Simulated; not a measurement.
Candidate structures and what became of them. HfFCl3. Multiplicity 1 throughout.

Method: PBE0/def2-TZVP with def2 ECPs, restricted.

```json
[
 {"": "A", "start": "square pyramidal with the centre at the apex", "first stationary point": "minimum", "final structure": "same bonds, tetrahedral", "point group": "C3v", "ΔE (kcal/mol)": "0.0"},
 {"": "B", "start": "seesaw, trans Cl/F", "first stationary point": "minimum", "final structure": "same bonds, tetrahedral", "point group": "C3v", "ΔE (kcal/mol)": "0.0"},
 {"": "C", "start": "trigonal monopyramidal, Cl at the apex", "first stationary point": "minimum", "final structure": "same bonds, tetrahedral", "point group": "C3v", "ΔE (kcal/mol)": "0.0"},
 {"": "D", "start": "square planar, trans Cl/Cl, Cl/F", "first stationary point": "first-order saddle (C2v; square planar, trans Cl/Cl, Cl/F; against the end: Cl–Hf 2.37/2.38 against 2.33 Å; sorted bond angles differing by up to 71°)", "final structure": "same bonds, tetrahedral", "point group": "C3v", "ΔE (kcal/mol)": "0.0"},
 {"": "E", "start": "square planar, trans Cl/Cl, Cl/F", "first stationary point": "first-order saddle (C2v; square planar, trans Cl/Cl, Cl/F; against the end: Cl–Hf 2.37/2.38 against 2.33 Å; sorted bond angles differing by up to 71°)", "final structure": "same bonds, tetrahedral", "point group": "C3v", "ΔE (kcal/mol)": "0.0"},
 {"": "F", "start": "square pyramidal with the centre at the apex", "first stationary point": "minimum", "final structure": "same bonds, tetrahedral", "point group": "C3v", "ΔE (kcal/mol)": "0.0"},
 {"": "G", "start": "tetrahedral", "first stationary point": "minimum", "final structure": "same bonds, tetrahedral", "point group": "C3v", "ΔE (kcal/mol)": "0.0"}
]
```

A symmetric start tends to keep its symmetry and may stop on a saddle point; such points were followed down their imaginary modes. ΔE is the electronic energy of the final structure above the lowest one found. Bonds are judged by distance (1.2 times the sum of covalent radii, 1.32 for bridging hydrogen, 1.5 where pieces are held stiffly; atoms across a flat four-ring of two O, N, S or halogen bridges, and doubly bridged s-block atoms, are not joined). These are local relaxations, not a global search.
Spin–orbit coupling is left out, which matters for heavy atoms.
